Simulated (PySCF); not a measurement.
H3Si2, charge +1, singlet, at a GFN2-xTB geometry (a state made from the parent by changing its charge); TPSS/def2-SV(P) (PySCF).

Input for PySCF:
```python
from pyscf import gto, scf, dft

mol = gto.M(
    atom='''
Si    1.36772088   -0.02471399   -0.02393030
Si   -1.05300966    0.01902733    0.01842396
H    -1.44822553    1.41063739   -0.23624940
H    -1.45380218   -0.43904159    1.35527507
H    -1.50392935   -0.89198248   -1.04193694
''',
    basis='def2-sv(p)',
    charge=1,
    verbose=4,
)

mf = dft.RKS(mol)
mf.xc = 'tpss'
mf.grids.level = 2
mf.kernel()
mf.analyze()
```

The log (banner, timings and long lists left out):

```
PySCF version 2.14.0

[INPUT] verbose = 4
[INPUT] num. atoms = 5
[INPUT] num. electrons = 30
[INPUT] charge = 1
[INPUT] spin (= nelec alpha-beta = 2S) = 0
[INPUT] symmetry False subgroup None
[INPUT] Mole.unit = angstrom
[INPUT] Symbol           X                Y                Z      unit          X                Y                Z       unit  Magmom
[INPUT]  1 Si     1.367720880000  -0.024713990000  -0.023930300000 AA    2.584617878049  -0.046702672545  -0.045221713079 Bohr   0.0
[INPUT]  2 Si    -1.053009660000   0.019027330000   0.018423960000 AA   -1.989899863921   0.035956442582   0.034816238530 Bohr   0.0
[INPUT]  3 H     -1.448225530000   1.410637390000  -0.236249400000 AA   -2.736749618303   2.665718328171  -0.446446663093 Bohr   0.0
[INPUT]  4 H     -1.453802180000  -0.439041590000   1.355275070000 AA   -2.747287959496  -0.829668362394   2.561098705751 Bohr   0.0
[INPUT]  5 H     -1.503929350000  -0.891982480000  -1.041936940000 AA   -2.842014582195  -1.685602595110  -1.968975455667 Bohr   0.0

nuclear repulsion = 65.6299633696316
number of shells = 22
number of NR pGTOs = 84
number of NR cGTOs = 42
basis = def2-sv(p)
ecp = {}

******** <class 'pyscf.dft.rks.RKS'> ********
method = RKS
initial guess = minao
damping factor = 0
level_shift factor = 0
DIIS = <class 'pyscf.scf.diis.CDIIS'>
diis_start_cycle = 1
diis_space = 8
diis_damp = 0
SCF conv_tol = 1e-09
SCF conv_tol_grad = None
SCF max_cycles = 50
direct_scf = True
direct_scf_tol = 1e-13
XC library pyscf.dft.libxc version 7.1.2
    S. Lehtola, C. Steigemann, M. J. T. Oliveira, and M. A. L. Marques,  SoftwareX 7, 1–5 (2018)
XC functionals = tpss
    J. Tao, J. P. Perdew, V. N. Staroverov, and G. E. Scuseria,  Phys. Rev. Lett. 91, 146401 (2003)
    J. P. Perdew, J. Tao, V. N. Staroverov, and G. E. Scuseria,  J. Chem. Phys. 120, 6898 (2004)
    J. Tao, J. P. Perdew, V. N. Staroverov, and G. E. Scuseria,  Phys. Rev. Lett. 91, 146401 (2003)
    J. P. Perdew, J. Tao, V. N. Staroverov, and G. E. Scuseria,  J. Chem. Phys. 120, 6898 (2004)
radial grids:
    Treutler-Ahlrichs [JCP 102, 346 (1995); DOI:10.1063/1.469408] (M4) radial grids

becke partition: Becke, JCP 88, 2547 (1988); DOI:10.1063/1.454033
pruning grids: <function nwchem_prune>
grids dens level: 2
symmetrized grids: False
atomic radii adjust function: <function treutler_atomic_radii_adjust>
small_rho_cutoff = 0
Set gradient conv threshold to 3.16228e-05
Initial guess from minao.
tot grids = 39968
init E= -580.373445810273
  HOMO = -0.227554041335348  LUMO = -0.145483424052295  gap/eV = 2.23326
cycle= 1 E= -580.209789479379  delta_E= 0.164  |g|= 0.277  |ddm|= 2.04
  HOMO = -0.501749125637181  LUMO = -0.45207775801765  gap/eV = 1.35163
cycle= 2 E= -579.803309394322  delta_E= 0.406  |g|= 0.959  |ddm|= 1.75
  HOMO = -0.471143985918465  LUMO = -0.407456799610634  gap/eV = 1.73302
cycle= 3 E= -580.255369480928  delta_E= -0.452  |g|= 0.0604  |ddm|=  1.1
  HOMO = -0.450812152026885  LUMO = -0.391751745697038  gap/eV = 1.60712
cycle= 4 E= -580.256328650867  delta_E= -0.000959  |g|= 0.0325  |ddm|= 0.161
  HOMO = -0.452608726609007  LUMO = -0.391317701498898  gap/eV = 1.66781
cycle= 5 E= -580.256802347234  delta_E= -0.000474  |g|= 0.00253  |ddm|= 0.0639
  HOMO = -0.452626493505157  LUMO = -0.391183427862533  gap/eV = 1.67195
cycle= 6 E= -580.2568057032  delta_E= -3.36e-06  |g|= 0.000548  |ddm|= 0.00544
  HOMO = -0.452638751689592  LUMO = -0.391182879057737  gap/eV = 1.67230
cycle= 7 E= -580.256805866887  delta_E= -1.64e-07  |g|= 6.8e-05  |ddm|= 0.000808
  HOMO = -0.45264388944565  LUMO = -0.391189738197702  gap/eV = 1.67225
cycle= 8 E= -580.256805869524  delta_E= -2.64e-09  |g|= 6.65e-06  |ddm|= 0.000187
  HOMO = -0.452645490436543  LUMO = -0.391191697880484  gap/eV = 1.67224
cycle= 9 E= -580.25680586955  delta_E= -2.59e-11  |g|= 9.91e-07  |ddm|= 2.18e-05
  HOMO = -0.452645816959339  LUMO = -0.391192071753973  gap/eV = 1.67224
Extra cycle  E= -580.25680586955  delta_E= 4.55e-13  |g|= 1.09e-06  |ddm|= 6.13e-06
converged SCF energy = -580.25680586955
**** SCF Summaries ****
Total Energy =                        -580.256805869549794
Nuclear Repulsion Energy =              65.629963369631582
One-electron Energy =                 -926.665021841368116
Two-electron Energy =                  280.778252602186740
Two-electron Coulomb Energy =          323.399632575269209
DFT Exchange-Correlation Energy =      -42.621379973082497
HOMO-LUMO gap [eV] =                     1.672241583157937
**** MO energy ****
MO #1   energy= -66.0010769623547  occ= 2
MO #2   energy= -65.8593548992439  occ= 2
MO #3   energy= -5.44049420827864  occ= 2
MO #4   energy= -5.31489258552323  occ= 2
MO #5   energy= -3.82416433814847  occ= 2
MO #6   energy= -3.82416400591062  occ= 2
MO #7   energy= -3.80932398151028  occ= 2
MO #8   energy= -3.69423762165281  occ= 2
MO #9   energy= -3.6917455709886   occ= 2
MO #10  energy= -3.69174537234806  occ= 2
MO #11  energy= -0.731746116319079 occ= 2
MO #12  energy= -0.639253039046323 occ= 2
MO #13  energy= -0.529296224739666 occ= 2
MO #14  energy= -0.529295925880691 occ= 2
MO #15  energy= -0.452645816959339 occ= 2
MO #16  energy= -0.391192071753973 occ= 0
MO #17  energy= -0.391192000326866 occ= 0
MO #18  energy= -0.199250975870019 occ= 0
MO #19  energy= -0.154839565456771 occ= 0
MO #20  energy= -0.154837339563497 occ= 0
MO #21  energy= -0.134361098163412 occ= 0
MO #22  energy= -0.0377577230958528 occ= 0
MO #23  energy= 0.0396098431271106 occ= 0
 ** Mulliken pop on meta-lowdin orthogonal AOs  **
 ** Mulliken pop  **
 ** Mulliken atomic charges  **
charge of    0Si =      0.75771
charge of    1Si =      0.29162
charge of    2H =     -0.01644
charge of    3H =     -0.01644
charge of    4H =     -0.01644

WARN: System has nonzero charge 1; the dipole moment is origin-dependent.
Location of origin: [0. 0. 0.]

Dipole moment(X, Y, Z, Debye):  2.53367, -0.04579, -0.04432
```
